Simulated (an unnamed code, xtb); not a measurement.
## Two isomers of C4H8BF2N

We compare a, `[H]/N=C/CCCB(F)F`, a singlet, with b, `[H]/N=C(\CC)CB(F)F`, a singlet. Both are isolated molecules in the gas phase, relaxed with PBE-D3(BJ)/def2-SVP; the shapes shown needn't be the lowest conformers.

a (Å):

```xyz
16

C    -0.9135    0.1463   -0.2749
C     0.1334    0.9567    0.4419
C     0.8715    1.9926   -0.4097
C    -0.0064    3.1636   -0.8708
B     0.7027    4.2499   -1.7439
F     1.9417    4.0946   -2.2209
F     0.0937    5.3931   -2.0740
N    -1.1612    0.2957   -1.5224
H    -1.9016   -0.3610   -1.8221
H    -1.4454   -0.5983    0.3697
H     0.8535    0.2328    0.8890
H    -0.3524    1.4372    1.3238
H     1.2931    1.4838   -1.3012
H     1.7390    2.3748    0.1685
H    -0.8442    2.7636   -1.4873
H    -0.5024    3.6683   -0.0109
```

b (Å):

```yaml
atoms:
  - { symbol: C, position_ang: [-1.8165, -2.5595, -1.2667] }
  - { symbol: C, position_ang: [-1.3523, -2.5268, 0.1954] }
  - { symbol: C, position_ang: [-0.4089, -1.3827, 0.5390] }
  - { symbol: C, position_ang: [0.8114, -1.2423, -0.3475] }
  - { symbol: B, position_ang: [0.5095, -0.5922, -1.7469] }
  - { symbol: F, position_ang: [1.1955, -0.9272, -2.8433] }
  - { symbol: F, position_ang: [-0.4177, 0.3537, -1.8994] }
  - { symbol: N, position_ang: [-0.5714, -0.5465, 1.4997] }
  - { symbol: H, position_ang: [-2.3356, -1.6220, -1.5484] }
  - { symbol: H, position_ang: [-0.9680, -2.7040, -1.9688] }
  - { symbol: H, position_ang: [-2.5155, -3.4012, -1.4407] }
  - { symbol: H, position_ang: [-0.8281, -3.4812, 0.4310] }
  - { symbol: H, position_ang: [-2.2285, -2.4743, 0.8755] }
  - { symbol: H, position_ang: [-1.4597, -0.7553, 1.9923] }
  - { symbol: H, position_ang: [1.3296, -2.2132, -0.4941] }
  - { symbol: H, position_ang: [1.5175, -0.5547, 0.1681] }
```

Runs give these differences E(b) − E(a): GFN2-xTB −7.3 kcal/mol; HF/STO-3G −5.0 kcal/mol (at GFN2-xTB geometries); r2SCAN-D4/def2-SVP −4.6 kcal/mol (at GFN2-xTB geometries).

Problem. Estimate E(b) − E(a) at the level CCSD(T)/def2-SVP + ΔMP2/def2-TZVPP.

Solution. Calculated at CCSD(T)/def2-SVP + ΔMP2/def2-TZVPP: E(b) − E(a) = −4.0 kcal/mol, so structure b lies lower.

Level by level:

```tsv
level	geometry	E(b) − E(a) (kcal/mol)	departure from the last row (kcal/mol)	job, with rough time for the two
GFN2-xTB	GFN2-xTB	−7.3	−3.3	optimisation
HF/STO-3G	GFN2-xTB	−5.0	−0.9	single point, 0.34 s
r2SCAN-D4/def2-SVP	GFN2-xTB	−4.6	−0.5	single point, 3.4 s
PBE-D3(BJ)/def2-SVP	PBE-D3(BJ)/def2-SVP	−4.6	−0.6	optimisation, 40 s
HF/def2-SVP	PBE-D3(BJ)/def2-SVP	−2.5	+1.5	part of the CCSD(T) run
MP2/def2-SVP	PBE-D3(BJ)/def2-SVP	−4.6	−0.6	part of the CCSD(T) run
CCSD(T)/def2-SVP	PBE-D3(BJ)/def2-SVP	−4.2	−0.1	single point
CCSD(T)/def2-SVP + ΔMP2/def2-TZVPP	PBE-D3(BJ)/def2-SVP	−4.0		single point, 97 s
```

As drawn, both hold the same kinds of bond in the same numbers. Structure a has 0 methyl groups, b 1.

None of the levels shown reverses the order. The largest departure from CCSD(T)/def2-SVP + ΔMP2/def2-TZVPP is that of GFN2-xTB, 3.3 kcal/mol. The last row adds to CCSD(T) the change of the MP2 difference between the two basis sets, here +0.1 kcal/mol.

With thermal terms from frequencies at re-optimised GFN2-xTB minima (ideal gas, soft modes damped towards free rotors, one conformer each, 298.15 K, 1 atm): on the last row, ΔE + ΔZPE = −3.8, ΔH = −3.7, ΔG = −3.6 kcal/mol.

The correlated steps freeze 8 core orbitals. Codes used: unnamed code, xtb 6.7.1; the last row on 4 threads of Arm Neoverse V2 on a shared host.
